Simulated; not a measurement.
Reactions of C2H5Ga, SMILES `C=[CH][GaH2]`.

Program: an electronic-structure code. Geometries: PBE0-D4/def2-TZVP. ΔE: electronic, gas phase. CBS: MP2 limit from def2 TZ/QZ plus the TZ coupled-cluster correction, frozen cores. This one scheme is used for every species. Double bonds are as drawn, so ΔE can hold a change between cis and trans. For Ga, Ge, Se outer-core shells are correlated without core-valence functions, which leaves a few kJ/mol of doubt a bond. Scalar relativity is left out up to krypton. One conformer a species, not always the lowest. Close contacts that the SMILES don't draw, and that count in the energies: Ga···O 2.10 Å in `[CH3][Al]([OH])[Se][GaH2]`.

Q: Order these by ΔE at CCSD(T)/CBS, lowest first. (An estimate is asked.)
A. `C=[CH][GaH2]` + `BNCC` → `B[NH][GaH2]` + `C=CCC`
B. `C=[CH][GaH2]` + `C=CNCF` → `C=CN[CH2][GaH2]` + `C=CF`
C. `C=[CH][GaH2]` + `[CH3][Al]([OH])[SeH]` → `[CH3][Al]([OH])[Se][GaH2]` + ethylene
D. `C=[CH][GaH2]` + `FC(F)(F)S` → `C=CSC(F)(F)F` + `[GaH3]`
E. `C=[CH][GaH2]` + dimethylamine → `C=CN(C)C` + `[GaH3]`
F. `C=[CH][GaH2]` + `C=C/C(F)=C\F` → `C=[CH][GaH][F]` + `C=C/C=C\F`
G. `C=[CH][GaH2]` + `F[SiH](F)C[O][AlH2]` → `[AlH2][O][GaH2]` + `C=CC[SiH](F)F`
H. `C=[CH][GaH2]` + `C=C[SiH2][GeH3]` → `C=[CH][GaH][GeH3]` + `C=C[SiH3]`

A: F (-2.04 eV), G (-1.78 eV), C (-1.61 eV), A (-0.80 eV), H (-0.27 eV), B (-0.01 eV), E (+0.26 eV), D (+0.42 eV).

Largest T1 diagnostic: 0.015, for `[AlH2][O][GaH2]`.

Wall-clock times of runs on species here: PBE0-D4/def2-TZVP vibrational analysis (18 runs), 12 s to 5.9 min each. They ran on 2 to 4 threads of various AMD EPYC, Arm Neoverse and Intel Xeon processors (where recorded), plus one NVIDIA H100 GPU for one of the runs. Some shared hosts and GPUs; development build.
